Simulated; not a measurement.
Input (RI-MP2/def2-TZVPP):
A basis named .json is the Basis Set Exchange file of that set.

Input:
```yaml
crystal:
  periodic: [false, false, false]
  atoms:
    - {symbol: Y, position_ang: [0.46271799, 0.32774803, -0.25988959]}
    - {symbol: O, position_ang: [-0.56370607, 1.57863538, -1.16077715]}
    - {symbol: Cl, position_ang: [-0.79625606, -1.49477978, 1.14246537]}
basis:
  gaussian:
    orbitals: def2-TZVPP
    fitting: {mean_field: def2-universal-jkfit, correlation: def2-TZVPP-RIFIT.json}
total_charge: -1
magnetization: {spin_polarized: true, initial_magnetization: 1}
correlation: {method: mp2, electrons: outside_noble_gas}
```

End of the output:

```
375 factors; integrals over basis functions are off by at most 9.6e-1 eV
mean field: 0.30 GiB planned
mean field evaluation 1: about -15572.6212 eV, gradient 2.7e1 eV
mean field evaluation 2: about -15571.2100 eV, gradient 3.8e1 eV
mean field evaluation 4: about -15576.7425 eV, gradient 9.4e-1 eV
mean field evaluation 8: about -15576.7909 eV, gradient 2.7e-5 eV
mean field evaluation 16: about -15574.8510 eV, gradient 2.7e-4 eV
mean field evaluation 32: about -15576.7909 eV, gradient 7.9e-4 eV
mean field evaluation 64: about -15573.8544 eV, gradient 4.9e0 eV
mean field evaluation 96: about -15574.8874 eV, gradient 7.5e-1 eV
mean field -15576.79085225 eV, -572.4365054922 hartree, gradient 1.4e-6 eV, S^2 0.752183; 9 other end points of the search recorded, 0 dependent functions left out
10 core orbitals not correlated
reference -15576.79085225 eV, -572.4365054922 hartree; 9, 8 occupied and 110, 111 virtual orbitals, 375 factors
second order -13.99342253 eV of doubles, -0.00000000 eV of singles
Total energy: -15590.78427479 eV, -572.9507542853 hartree
```

The spin state was set by rule; other spins were not relaxed.
